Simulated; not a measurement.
`[CH3][SnH2][SeH]` + `CSC#[C][AlH2]` → `CSC#C[SeH]` + `[CH3][SnH2][AlH2]`  (redistribution)

Computed with an electronic-structure code on PBE0-D4/def2-TZVP structures; ΔE is electronic, products minus reactants. CCSD(T)/CBS adds triple-zeta CCSD(T) − MP2 to the extrapolated MP2 energy (def2 sets, frozen cores). Functionals use def2-TZVPP. B3LYP here is the variant with VWN-RPA as its local correlation; programs differ in this. Elements past krypton have def2 core potentials. For Se, Sn outer-core shells are correlated without core-valence functions, which leaves a few kJ/mol of doubt a bond. Scalar relativity is left out up to krypton. Each species was taken in one conformer, which may not be the lowest.

**Question.** Is it downhill or uphill in electronic energy at CCSD(T)/CBS, and by how much? (Best estimate.)

**Answer.** The program gave: Uphill: ΔE = +157.0 kJ/mol.

**Question.** What do these levels give: PBE-D4, r2SCAN-D4, PBE0-D4, ωB97X-V, PBE, PBE0, B3LYP, HF/def2-TZVPP, MP2/def2-TZVPP, CCSD/def2-TZVPP, MP2/def2-QZVPP, SCS-MP2/def2-QZVPP? (An estimate is asked.)

**Answer.** Computed: PBE-D4 134.1, r2SCAN-D4 151.1, PBE0-D4 140.4, ωB97X-V 149.3, PBE 133.5, PBE0 139.9, B3LYP 149.1, HF/def2-TZVPP 169.8, MP2/def2-TZVPP 151.8, CCSD/def2-TZVPP 149.4, MP2/def2-QZVPP 157.3, SCS-MP2/def2-QZVPP 157.2 kJ/mol.

Largest T1 diagnostic among the species: 0.013.

From PBE to PBE0 (25 % exact exchange), in def2-TZVPP and without D4, ΔE moves by +6.4 kJ/mol. In def2-TZVPP, CCSD(T) changes the Hartree–Fock value by −21.7 kJ/mol (the triples alone add −1.3 kJ/mol) and MP2 changes it by −18.0 kJ/mol.

Wall-clock times of runs on species here (9 to 10 atoms): PBE-D4/def2-TZVPP single point (4 runs), 2.2 to 3.8 s each; r2SCAN-D4/def2-TZVPP single point (4 runs), 4.2 to 7.5 s each; PBE0-D4/def2-TZVP relaxation (4 runs), 17 s to 2.5 min each; PBE0-D4/def2-TZVP vibrational analysis (3 runs), 2.1 to 2.8 min each. They ran on 2 to 4 threads of Arm Neoverse V1 (where recorded). Some hosts were shared, so the times are rough. The program was a development build.
